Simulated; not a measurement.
Species: Tm3+. Configuration: [Xe] 4f12. All-electron calculation, Dirac Kohn-Sham, PBE, spin-unpolarised, spherical densities, finite nucleus; open shells fill j = l - 1/2 first; Fermi nuclear charge, rms radius 5.2256 fm. Program: a radial shooting solver on a logarithmic mesh with Libxc functionals.

Spin-orbit splittings of the eigenvalues, e(l+1/2) - e(l-1/2), with zeta = 2 splitting/(2l+1) and mean radii in bohr:

shell  occ.  splitting (eV)  zeta (eV)  <r> j=l-1/2  <r> j=l+1/2
2p        6           980.1      653.4      0.07008      0.07747
3p        6           206.9      138.0       0.2103       0.2241
3d       10           45.22      18.09       0.1973       0.2016
4p        6           46.81      31.21       0.5057       0.5375
4d       10           8.537      3.415       0.5637       0.5749
4f       12           1.272     0.3635       0.7425       0.7558
5p        6           6.251      4.167        1.344        1.442
5d        0          0.5454     0.2182        2.043        2.086

The run behind this needed 0.22 s of wall time on one thread (processor not recorded).
